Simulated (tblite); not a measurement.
Compound: C₃H₅BFS₂ (doublet state).
Atom-mapped SMILES: `[F:1][CH2:2][C:3]1[CH2:4][S:5][BH:6][S:7]1` (hydrogens: H8, H9 on C2; H10, H11 on C4; H12 on B6)

Computed with GFN2-xTB (tblite), gas phase: L-BFGS steps from a force-field or distance-geometry start until the largest atomic force falls under 0.01 eV/Å.

Step 33: E = -582.7730 eV
```
atom  x, y, z in Å  |  force x, y, z in eV/Å
F1      2.0237   -0.1178    1.5124    0.016  -0.054   0.079
C2      1.8128   -0.1879    0.1376   -0.089   0.040  -0.127
C3      0.4042    0.1070   -0.2168   -0.093  -0.014   0.014
C4     -0.6231   -0.9482   -0.3305    0.035  -0.076  -0.028
S5     -2.2793   -0.3736    0.2654    0.123   0.035  -0.102
B6     -1.8933    1.3465    0.1437   -0.105  -0.032   0.011
S7     -0.1741    1.7378   -0.1506    0.056  -0.007  -0.057
H8      2.4933    0.5459   -0.3012    0.034   0.080   0.004
H9      2.1078   -1.1993   -0.1599   -0.048  -0.008   0.002
H10    -0.3389   -1.8577    0.1969   -0.038  -0.030   0.120
H11    -0.8254   -1.2210   -1.3761    0.071   0.010   0.009
H12    -2.7063    2.1674    0.2532    0.039   0.053   0.076
```

Step 34: E = -582.7764 eV
```
atom  x, y, z in Å  |  force x, y, z in eV/Å
F1      2.0299   -0.1252    1.5098    0.020  -0.071   0.043
C2      1.8114   -0.1871    0.1347   -0.096   0.057  -0.115
C3      0.4005    0.1121   -0.2078   -0.053  -0.046  -0.004
C4     -0.6227   -0.9479   -0.3268    0.074  -0.074  -0.018
S5     -2.2790   -0.3767    0.2528    0.010   0.037  -0.086
B6     -1.8994    1.3448    0.1402   -0.124  -0.001   0.026
S7     -0.1837    1.7394   -0.1385    0.176   0.013  -0.071
H8      2.4941    0.5449   -0.3031    0.021   0.101   0.004
H9      2.1011   -1.1966   -0.1744   -0.050  -0.014   0.030
H10    -0.3431   -1.8542    0.2080   -0.017  -0.036   0.143
H11    -0.8079   -1.2317   -1.3716    0.051   0.021  -0.029
H12    -2.6999    2.1774    0.2508   -0.011   0.012   0.076
```

Task: Estimate the geometry and energy of step 35. (The exact step hangs on the optimiser's Hessian estimate; all steps are aligned on step 34, rigid shifts and turns removed.)

Result: E = -582.7796 eV, largest force 0.140 eV/Å
```
atom  x, y, z in Å  |  force x, y, z in eV/Å
F1      2.0515   -0.1405    1.5057   -0.004  -0.082  -0.101
C2      1.8118   -0.1875    0.1278   -0.092   0.053  -0.035
C3      0.3952    0.1193   -0.1897    0.054  -0.069   0.003
C4     -0.6219   -0.9471   -0.3187    0.080  -0.053  -0.039
S5     -2.2850   -0.3789    0.2305   -0.051   0.056  -0.083
B6     -1.9127    1.3447    0.1349   -0.013   0.067   0.019
S7     -0.1883    1.7456   -0.1104    0.102  -0.054  -0.065
H8      2.4966    0.5435   -0.3109   -0.023   0.092   0.024
H9      2.0928   -1.1967   -0.1964   -0.068   0.036   0.067
H10    -0.3491   -1.8481    0.2295   -0.012  -0.025   0.137
H11    -0.7836   -1.2420   -1.3655    0.048   0.029  -0.002
H12    -2.7060    2.1869    0.2374   -0.022  -0.049   0.076
```

The energy changes by -0.0032 eV. The first-order estimate −F·Δx gives -0.0050 eV and the mean of the old and new forces, exact on a quadratic surface, -0.0031 eV. The step makes an angle of 80° with the force vector and moves no atom by more than 0.029 Å.

The cost below is that of the whole relaxation. On AMD EPYC 9R45, one thread (shared host), this took 0.5 s.
